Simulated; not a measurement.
C2H10ClNSi, closed shell: a relaxation.

The input file, in.yaml:

```yaml
crystal:
  periodic: [false, false, false]
  atoms:
    - {symbol: Si, position_ang: [0.374901, 1.357227, 0.811866]}
    - {symbol: N, position_ang: [0.007751, -0.196164, -0.040851]}
    - {symbol: C, position_ang: [0.406822, -0.210483, -1.453383]}
    - {symbol: C, position_ang: [-1.352895, -0.694513, 0.182697]}
    - {symbol: H, position_ang: [-0.514622, 2.372383, 0.196671]}
    - {symbol: H, position_ang: [0.052575, 1.120917, 2.238316]}
    - {symbol: H, position_ang: [1.804234, 1.642196, 0.565809]}
    - {symbol: H, position_ang: [0.780789, -0.845335, 0.582171]}
    - {symbol: Cl, position_ang: [1.979929, -1.379189, 1.614196]}
    - {symbol: H, position_ang: [0.211285, -1.199761, -1.874679]}
    - {symbol: H, position_ang: [-0.146155, 0.538502, -2.030853]}
    - {symbol: H, position_ang: [1.478347, -0.012341, -1.521889]}
    - {symbol: H, position_ang: [-1.462579, -1.676771, -0.288707]}
    - {symbol: H, position_ang: [-1.518897, -0.804187, 1.256297]}
    - {symbol: H, position_ang: [-2.101585, -0.012383, -0.237661]}
basis:
  gaussian: {orbitals: def2-TZVP}
hamiltonian: {xc: pbe0, dispersion: d4}
relax: {f_tol: 0.005, max_steps: 200}
```

Launched with

```bash
dft run in.yaml --threads 8 --pin off --events-out ev --progress --plain --max-ram 19148MiB
```

What the program printed:

```
Functional definition: PBE0
  name "PBE0"
  cite "Adamo & Barone, J. Chem. Phys. 110, 6158 (1999) doi:10.1063/1.478522"
  cite "Perdew, Burke & Ernzerhof, Phys. Rev. Lett. 77, 3865 (1996) doi:10.1103/PhysRevLett.77.3865"
  parent pbe
  parameter a = 0.25
  parameter kappa = 0.804
  parameter beta = 0.06672455060314922
  exchange = (1 - a)*pbe_x(kappa = kappa, mu = beta*pi^2/3) + a*exact_x
  correlation = pbe_c(beta = beta)
1491 factors; their error is unknown
mean field evaluation 1: about -24111.6477 eV, gradient 5.3e1 eV
mean field evaluation 2: about -24108.9157 eV, gradient 6.3e1 eV
mean field evaluation 4: about -24117.7704 eV, gradient 3.2e0 eV
mean field evaluation 8: about -24117.7867 eV, gradient 2.6e-2 eV
mean field evaluation 16: about -24117.8448 eV, gradient 1.2e-4 eV
mean field -24117.84478682 eV, -886.3144482534 hartree, gradient 2.7e-5 eV, S^2 0.000000; 0 other end points of the search recorded, 0 dependent functions left out
the calculation of the forces begins
reference -24117.84482174 eV, -886.3144495365 hartree; 30, 30 occupied and 197, 197 virtual orbitals, 1491 factors
relax step   1: F+E_penalty+E_count = -24118.15116448 eV  Δ(F+E_penalty+E_count) = +0.000e0 eV  max|allowed force component| = 2.874e-1 eV/Å  Δτ_max = 0.0000 Å  (28 SCF iters, accepted)
relax step   2: F+E_penalty+E_count = -24118.16925511 eV  Δ(F+E_penalty+E_count) = -1.809e-2 eV  max|allowed force component| = 4.932e-2 eV/Å  Δτ_max = 0.0778 Å  (31 SCF iters, accepted)
relax step   3: F+E_penalty+E_count = -24118.17303770 eV  Δ(F+E_penalty+E_count) = -3.783e-3 eV  max|allowed force component| = 8.916e-2 eV/Å  Δτ_max = 0.0630 Å  (30 SCF iters, accepted)
relax step   4: F+E_penalty+E_count = -24118.17844386 eV  Δ(F+E_penalty+E_count) = -5.406e-3 eV  max|allowed force component| = 1.744e-1 eV/Å  Δτ_max = 0.1449 Å  (30 SCF iters, accepted)
relax step   5: F+E_penalty+E_count = -24118.18339382 eV  Δ(F+E_penalty+E_count) = -4.950e-3 eV  max|allowed force component| = 1.856e-1 eV/Å  Δτ_max = 0.1955 Å  (30 SCF iters, accepted)
relax step   6: F+E_penalty+E_count = -24118.19314696 eV  Δ(F+E_penalty+E_count) = -9.753e-3 eV  max|allowed force component| = 1.532e-1 eV/Å  Δτ_max = 0.1249 Å  (30 SCF iters, accepted)
relax step   7: F+E_penalty+E_count = -24118.20336413 eV  Δ(F+E_penalty+E_count) = -1.022e-2 eV  max|allowed force component| = 1.520e-1 eV/Å  Δτ_max = 0.1946 Å  (31 SCF iters, accepted)
relax step   8: F+E_penalty+E_count = -24118.21180577 eV  Δ(F+E_penalty+E_count) = -8.442e-3 eV  max|allowed force component| = 1.900e-1 eV/Å  Δτ_max = 0.1071 Å  (31 SCF iters, accepted)
relax step   9: F+E_penalty+E_count = -24118.11520771 eV  Δ(F+E_penalty+E_count) = +9.660e-2 eV  max|allowed force component| = 1.717e0 eV/Å  Δτ_max = 0.1951 Å  (30 SCF iters, rejected (line search))
relax step  10: F+E_penalty+E_count = -24118.22295494 eV  Δ(F+E_penalty+E_count) = -1.115e-2 eV  max|allowed force component| = 8.898e-2 eV/Å  Δτ_max = 0.0799 Å  (31 SCF iters, accepted)
relax step  11: F+E_penalty+E_count = -24118.22314422 eV  Δ(F+E_penalty+E_count) = -1.893e-4 eV  max|allowed force component| = 2.012e-1 eV/Å  Δτ_max = 0.0973 Å  (30 SCF iters, accepted)
relax step  12: F+E_penalty+E_count = -24118.18159011 eV  Δ(F+E_penalty+E_count) = +4.155e-2 eV  max|allowed force component| = 5.725e-1 eV/Å  Δτ_max = 0.0919 Å  (30 SCF iters, rejected (line search))
relax step  13: F+E_penalty+E_count = -24118.22649066 eV  Δ(F+E_penalty+E_count) = -3.346e-3 eV  max|allowed force component| = 1.803e-2 eV/Å  Δτ_max = 0.0323 Å  (31 SCF iters, accepted)
relax step  14: F+E_penalty+E_count = -24118.22655074 eV  Δ(F+E_penalty+E_count) = -6.008e-5 eV  max|allowed force component| = 5.667e-3 eV/Å  Δτ_max = 0.0085 Å  (31 SCF iters, accepted)
relax step  15: F+E_penalty+E_count = -24118.22657511 eV  Δ(F+E_penalty+E_count) = -2.437e-5 eV  max|allowed force component| = 3.267e-3 eV/Å  Δτ_max = 0.0056 Å  (32 SCF iters, accepted)
Total energy: -24118.22661122 eV, -886.3284800411 hartree
Atom 0 at     0.309374     1.482054     0.775242 Å, force     0.000277    -0.000485    -0.001278 eV/Å
Atom 1 at     0.011426    -0.065174    -0.007394 Å, force    -0.001547    -0.003267    -0.001106 eV/Å
Atom 2 at     0.424664    -0.168579    -1.403101 Å, force     0.000662     0.001930     0.001475 eV/Å
Atom 3 at    -1.301574    -0.658857     0.222818 Å, force    -0.000576     0.000977     0.000140 eV/Å
Atom 4 at    -0.544262     2.553235     0.188769 Å, force     0.000083    -0.000031     0.000458 eV/Å
Atom 5 at    -0.016428     1.316278     2.210158 Å, force     0.000170    -0.000458    -0.000004 eV/Å
Atom 6 at     1.737159     1.811822     0.562430 Å, force     0.000221     0.000112     0.000077 eV/Å
Atom 7 at     0.945054    -1.081215     0.677418 Å, force     0.000778    -0.000114     0.000624 eV/Å
Atom 8 at     1.732176    -2.096924     1.206538 Å, force    -0.000996     0.001381    -0.000568 eV/Å
Atom 9 at     0.469907    -1.222357    -1.691748 Å, force     0.000171     0.000208     0.000905 eV/Å
Atom 10 at    -0.268943     0.349139    -2.076569 Å, force    -0.000020    -0.000655    -0.000317 eV/Å
Atom 11 at     1.421857     0.256177    -1.529618 Å, force     0.000234     0.000075    -0.000545 eV/Å
Atom 12 at    -1.273261    -1.718713    -0.045050 Å, force     0.000261     0.000637    -0.000390 eV/Å
Atom 13 at    -1.563541    -0.587756     1.279766 Å, force     0.000246     0.000050     0.000067 eV/Å
Atom 14 at    -2.083707    -0.169033    -0.369658 Å, force     0.000038    -0.000360     0.000462 eV/Å
Dipole moment:    -0.582777     0.584642    -0.442255 e Å

[the SCF lines of later steps are left out]
```

The lines “mean field evaluation” count trial sets of orbitals through the whole run, from several starts and some on an approximate energy, so they need not fall steadily or lie above the final value.

Hardware: 8 CPU threads of an Intel Xeon, shared host. Wall time 79 s; peak host memory 0.74 GiB.
